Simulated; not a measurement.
Consider the ligand exchange at the Al–C bond: `B[CH2][AlH][CH3]` + `NC[SiH3]` → `[CH3][AlH][NH]C[SiH3]` + `BC`.

Calculated with an electronic-structure code (gas phase, PBE0-D4/def2-TZVP geometries, no zero-point term in ΔE). CBS: MP2 limit from def2 TZ/QZ plus the TZ coupled-cluster correction, frozen cores. This one scheme is used for every species. DFT in def2-TZVPP. B3LYP here is the variant with VWN-RPA as its local correlation; programs differ in this. Each species was taken in one conformer, which may not be the lowest.

```csv
level,ΔE (kJ/mol),difference from CCSD(T)/CBS
PBE-D4,-54.0,6.6
revPBE-D4,-55.0,5.6
r2SCAN-D4,-59.6,1.0
r2SCAN0-D4,-59.4,1.2
BHLYP-D4,-68.3,-7.7
PBE-QIDH,-58.2,2.4
PBE,-53.0,7.6
B3LYP,-64.0,-3.4
r2SCAN0,-58.9,1.7
BHLYP,-67.0,-6.4
LC-ωPBE,-57.7,2.9
RPA@PBE/def2-TZVPP,-60.7,-0.1
CCSD/def2-SVP,-70.7,-10.1
MP2/def2-TZVPP,-62.7,-2.1
SCS-MP2/def2-QZVPP,-65.3,-4.7
MP2/CBS(def2),-61.5,-0.9
CCSD(T)/CBS,-60.6,0
```

Largest T1 diagnostic among the species: 0.012.

From BLYP to BHLYP (50 % exact exchange), in def2-TZVPP and without D4, ΔE moves by −3.3 kJ/mol. Leaving LDA and LC-ωPBE aside and taking each functional with its dispersion term where it has one, the values spread over 14.3 kJ/mol, from BHLYP-D4 to PBE-D4. At CCSD(T), def2-SVP lies −8.9 kJ/mol from the extrapolated value and def2-TZVPP −1.2 kJ/mol.

CCSD(T)/CBS has its own doubt, a few kJ/mol and more with outer-core shells, so smaller differences from it don't rank the levels.

Wall times of runs on species here (7 to 15 atoms): revPBE-D4/def2-TZVPP single point (4 runs), 1.1 to 1.6 s each; CCSD(T)/def2-TZVPP single point (4 runs), 7 s to 3.4 min each. They ran on 2 to 4 threads of various AMD EPYC, Arm Neoverse and Intel Xeon processors (where recorded). Some hosts were shared with other jobs. The program was a development build.
